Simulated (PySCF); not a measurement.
# Magnetic susceptibility: 4,5-dimethylisothiazole (SMILES Cc1cnsc1C)

Geometry:
```
atom   x (Å)   y (Å)   z (Å)
  C1  -0.649  -1.542  -0.116
  C2  -0.592  -0.052  -0.196
  C3  -1.663   0.771  -0.610
  N4  -1.444   2.057  -0.622
  S5   0.078   2.389  -0.135
  C6   0.494   0.729   0.115
  C7   1.840   0.324   0.593
  H8  -0.458  -1.879   0.902
  H9  -1.632  -1.893  -0.420
 H10   0.098  -1.991  -0.770
 H11  -2.633   0.413  -0.910
 H12   2.609   0.662  -0.101
 H13   2.051   0.768   1.565
 H14   1.900  -0.758   0.682
```

Level of theory: GIAO KT3/pcSseg-1 magnetisability, rotational g tensor and spin-rotation constants, non-relativistic, gas phase in PySCF 2.14.0. Geometry: GFN2-xTB.

(1) What are the magnetisability and the molar susceptibility?

(2) Split it along the inertial axes a, b, c into diamagnetic and paramagnetic parts about the centre of mass, with the quadrupole moment.

(3) And the rotational g tensor?

Answers

(1) Isotropic -1172 × 10⁻³⁰ J/T², or -70.6 × 10⁻⁶ cm³/mol; principal values -1648, -990, -878 × 10⁻³⁰ J/T², anisotropy 721 × 10⁻³⁰ J/T² (root of half the summed squared differences of the principal values). The susceptibility is in cgs units.

(2) 
| axis | χ (10⁻⁶ cm³/mol) | diamagnetic (10⁻⁶ cm³/mol) | paramagnetic (10⁻⁶ cm³/mol) | summed x² of all electrons (Å²) | quadrupole Θ (D Å) |
| --- | --- | --- | --- | --- | --- |
| a | -56.7 | -474.3 | 417.6 | 126.5 | -1.40 |
| b | -55.8 | -594.2 | 538.4 | 98.2 | +4.28 |
| c | -99.3 | -953.3 | 854.0 | 13.6 | -2.88 |

Anisotropies 2χaa − χbb − χcc = +41.6 and 2χbb − χaa − χcc = +44.4 × 10⁻⁶ cm³/mol. Θ is traceless in Buckingham's convention.

(3) 
```tsv
axis	rotational constant (GHz)	g	nuclear part	electronic part
a	3.3060	-0.0432	0.6053	-0.6486
b	2.4249	-0.0366	0.5767	-0.6133
c	1.4236	+0.0104	0.5816	-0.5712
```
Asymmetric top; isotopes 12C, 1H, 14N, 32S; no vibrational averaging.

Time and hardware: the PySCF run behind this (14 atoms in its input) took 26 s of wall time on one thread of Arm Neoverse V2, with a peak memory of 0.53 GiB. The host was shared, so the time is rough.
